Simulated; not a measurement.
Values are calculated unless marked as measured or tabulated.
S+, configuration [Ne] 3s2 3p(up 2.5, down 0.5) (fractional occupations, a model configuration). Level of theory: non-relativistic Kohn-Sham, SCAN, spin-polarised, spherical densities, point nucleus; meta-GGA in the generalised Kohn-Sham scheme (a radial shooting solver on a logarithmic mesh with Libxc functionals).

Normalised radial functions P(r) = r R(r), r in bohr:

```
   r/bohr * 2s down, o 2p down (the largest magnitude, 1.49, reaches the edge; | marks zero, & curves that meet)
 0.009362                             o    *
  0.01342                             o      *
  0.01939                             |o       *
  0.02779                             |o         *
  0.04015                             |  o        *
  0.05755                             |    o       *
  0.08315                             |        o*
   0.1192                             |  *          o
   0.1722                     *       |                   o
   0.2468         *                   |                        o
   0.3566  *                          |                         o
   0.5111    *                        |                     o
   0.7385              *              |            o
    1.059                        *    |    o
    1.529                            *|o
    2.192                             &
    3.167                             &
     4.54                             &
    6.559                             &
```

2s down: eigenvalue -226.82 eV, 1 radial node at r = 0.133 bohr, <r> = 0.479 bohr, 90 % of the charge inside 0.749 bohr. 2p down: eigenvalue -170.72 eV, 0 radial nodes, <r> = 0.442 bohr, 90 % of the charge inside 0.735 bohr.

Timing: the calculation behind this took 0.16 s of wall time on one thread (processor not recorded).
